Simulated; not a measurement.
## Reading a saddle point

A first-order saddle point of SnNH9O, closed shell, PBE0-D4/def2-TZVP, with one imaginary mode of 1246i cm⁻¹:

Sn1  (-0.769, 0.204, -1.275)
H2  (-0.197, -1.606, -0.206)
H3  (0.413, -0.361, -2.364)
H4  (-1.107, 1.829, -1.820)
H5  (-2.300, -0.534, -1.182)
H6  (0.662, 0.116, 1.134)
N7  (0.041, 0.990, 0.581)
H8  (0.375, -1.477, 0.566)
O9  (1.041, -1.030, 1.565)
H10  (0.589, 1.821, 0.382)
H11  (-0.718, 1.286, 1.186)
H12  (1.970, -1.237, 1.434)
(Å)

Computed with an electronic-structure code (basis: def2-TZVPP and def2-QZVPP); correlated methods freeze the cores. Filled d shells of the heavier atoms are correlated. Core potentials replace the inner electrons of the atoms past krypton. The def2 sets are not built for correlating such inner shells, so the correlated values are less sure here. Extrapolation: Hartree–Fock as exp(−7.88 √X), correlation as X^−2.97.

(1) Which contacts change along the imaginary mode, and what lies on either side? (A judgement: the text doesn't fix the answer.)

(2) Which side is lower, and how far does the saddle lie above each? (To be estimated.)

The T1 diagnostic stays at or below 0.014.

## Answers

(1) Computed: The step is SnH₄ + H₂O + NH₃ → SnNH₅ ([NH2][SnH3]) + H₂O + H₂, with the molecules in contact on both sides. Shortening one way: Sn1–N7, H2–H8, H6–O9; lengthening the same way: Sn1–H2, H6–N7, H8–O9.
```json
{"pair": "Sn1–N7", "one side (Å)": "3.02", "saddle (Å)": "2.17", "other side (Å)": "2.06"}
{"pair": "H2–H8", "one side (Å)": "1.93", "saddle (Å)": "0.97", "other side (Å)": "0.75"}
{"pair": "H6–O9", "one side (Å)": "2.14", "saddle (Å)": "1.28", "other side (Å)": "0.98"}
{"pair": "Sn1–H2", "one side (Å)": "1.71", "saddle (Å)": "2.18", "other side (Å)": "4.08"}
{"pair": "H6–N7", "one side (Å)": "1.02", "saddle (Å)": "1.21", "other side (Å)": "1.89"}
{"pair": "H8–O9", "one side (Å)": "0.96", "saddle (Å)": "1.28", "other side (Å)": "2.48"}
```

(2) By the calculation: The side with Sn1–H2, H6–N7, H8–O9 short is lower by 0.269 eV; the saddle lies 1.836 eV above it and 1.567 eV above the other (CCSD(T) at an estimated basis limit (MP2 extrapolated from triple and quadruple zeta, plus CCSD(T) − MP2 in triple zeta); electronic energies).

Labels in which every atom is bracketed show which atoms are joined, not bond orders.

For scale, one of the runs: CCSD(T)/def2-TZVPP, 238 basis functions, launched by `dft run in.yaml --threads 4 --pin off --events-out ev --progress --plain --max-ram 9574MiB`. Time: 2.2 min of wall clock on 4 CPU threads of an Arm Neoverse V2; the host was shared. Peak host memory: 5 GiB.
